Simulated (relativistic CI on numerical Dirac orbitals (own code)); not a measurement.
Radial Dirac CI calculation of Tc+: levels, rates and radial parameters.

Command:

```sh
python run_levels.py task.json out
```

Input:

```
atom Tc  Z=43  charge=1  electrons=42
nucleus A=97  rms_radius_fm=4.4112
hamiltonian dirac-coulomb  breit=on  qed=on  c_scale=1
orbitals kli  potential=per-configuration
slater_scale 0.85
correlation p86
mixing on
configurations
  [Kr] 4d5 5s
  [Kr] 4d6
  [Kr] 4d5 5p
  [Kr] 4d4 5s2
  [Kr] 4d5 5d
  [Kr] 4d4 5s 5p
  [Kr] 4d5 6s
  [Kr] 4d3 5s 5p2
  [Kr] 4d5 6p
  [Kr] 4d4 4f 5s
  [Kr] 4d4 5p2
  [Kr] 4d5 7s
  [Kr] 4d3 5s2 5p
  [Kr] 4d5 6d
  [Kr] 4d5 4f
  [Kr] 4d5 7p
  [Kr] 4d5 5f
  [Kr] 4d5 5g
  [Kr] 4d5 8s
  [Kr] 4d5 7d
  [Kr] 4d5 8p
  [Kr] 4d4 5s 6s
end
```

Hardware: one thread of Neoverse-V1, on a shared host. Rates were computed among at most 500 levels.

**Question.** How large is the problem, and how long does it take?

**Answer.** 5768 determinants at the lowest M give 5768 levels; 225 SCF iterations in all; about 6.3 s of CPU and 0.31 GiB at the peak.
